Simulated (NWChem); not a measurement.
```csv
,SMILES,formula,geometry optimised at
A,CN(C)[SeH],C2H7NSe,PBE0/def2-SVP
B,C(B(O)C#C)#C,C4H3BO,PBE0/def2-SVP
C,CB[SeH],CH5BSe,PBE-D3(BJ)/def2-SVP
D,C1SCN1C,C3H7NS,PBE0/def2-SVP
```

Problem. Rank by dipole moment, lowest first, as NWChem gives it at B97-D/6-31G*. Flexible species stand in one conformer each, which need not be the lowest.

Solution. C (0.64 D), A (0.94 D), B (1.48 D), D (1.96 D)
